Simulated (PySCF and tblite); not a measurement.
Values are calculated unless marked as measured or tabulated.
System: C4H6BClSi, numbered as in [Cl:1][BH:2][C:3]1=[CH:4][SiH2:5][CH:6]=[CH:7]1.

Motion: rotation about the B2–C3 bond (torsion Cl1–B2–C3–C4 from 0° to 180°, rising). GFN2-xTB gives an electronic barrier of 3.3 kcal/mol and a reaction energy of 0.1 kcal/mol.

PBE0/pcSseg-1 + D3(BJ) on GFN2-xTB geometries gives 5.7 kcal/mol and k(298 K) = 7.6×10⁸ s⁻¹.

**Question.** What does PBE0/IGLO-II + D3(BJ) give on GFN2-xTB geometries?

**Answer.** A barrier of 5.4 kcal/mol, 0.3 below the first DFT barrier (from unrounded values), a reaction energy of -1.2 kcal/mol and, with GFN2-xTB thermal terms, ΔG‡(298 K) = 5.4 kcal/mol and k = 1.3×10⁹ s⁻¹ (2 equivalent paths).

Programs: tblite and PySCF.

Cost: the calculation behind this (13 atoms in its input) took 98 s of wall time on one thread of Arm Neoverse V2, with a peak memory of 0.87 GiB. The host was shared with other jobs, which can slow a run.
